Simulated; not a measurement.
All-electron atom: Ba2+ in [Xe].

Calculated with a radial shooting solver on a logarithmic mesh with Libxc functionals: scalar-relativistic Kohn-Sham, PBE, spin-unpolarised, spherical densities, finite nucleus; Fermi nuclear charge, rms radius 4.8378 fm.

Energy parts (hartree):
part                       energy
total                  -8134.6672
kinetic                 8586.8284
electron-nucleus      -19658.0147
Hartree                 3133.7003
exchange-correlation    -197.1811

Orbitals (lengths in bohr, moments of r in powers of bohr; r(90%) holds 90 % of the orbital's charge):
1s: occ. 2; eigenvalue (hartree) -1369.614; r(90%) 0.0461; <1/r> 60.69
2s: occ. 2; eigenvalue (hartree) -216.8741; r(90%) 0.170; <1/r> 13.96
2p: occ. 6; eigenvalue (hartree) -194.5304; r(90%) 0.157; <1/r> 13.27
3s: occ. 2; eigenvalue (hartree) -46.14265; r(90%) 0.429; <1/r> 5.043
3p: occ. 6; eigenvalue (hartree) -38.97844; r(90%) 0.435; <1/r> 4.784
3d: occ. 10; eigenvalue (hartree) -28.57139; r(90%) 0.417; <1/r> 4.535
4s: occ. 2; eigenvalue (hartree) -9.42180; r(90%) 0.968; <1/r> 2.083
4p: occ. 6; eigenvalue (hartree) -7.11072; r(90%) 1.04; <1/r> 1.919
4d: occ. 10; eigenvalue (hartree) -3.75435; r(90%) 1.21; <1/r> 1.655
4f: occ. 0; eigenvalue (hartree) -0.38042; r(90%) 2.73; <1/r> 0.9565
5s: occ. 2; eigenvalue (hartree) -1.68969; r(90%) 2.35; <1/r> 0.8065
5p: occ. 6; eigenvalue (hartree) -1.13583; r(90%) 2.76; <1/r> 0.6859
5d: occ. 0; eigenvalue (hartree) -0.47440; r(90%) 4.23; <1/r> 0.4559
6s: occ. 0; eigenvalue (hartree) -0.45352; r(90%) 5.55; <1/r> 0.3255

The highest occupied level is 5p at -30.908 eV. Summed over all electrons, <r^2> = 43.99 bohr^2, which gives a Langevin (diamagnetic) susceptibility term of -34.8 x 10^-6 cm^3/mol. The density falls to 0.001 e/bohr^3 at r = 3.74 bohr.

Time and hardware: the calculation behind this took 0.18 s of wall time on one thread of Arm Neoverse N1. The host was shared with other jobs.
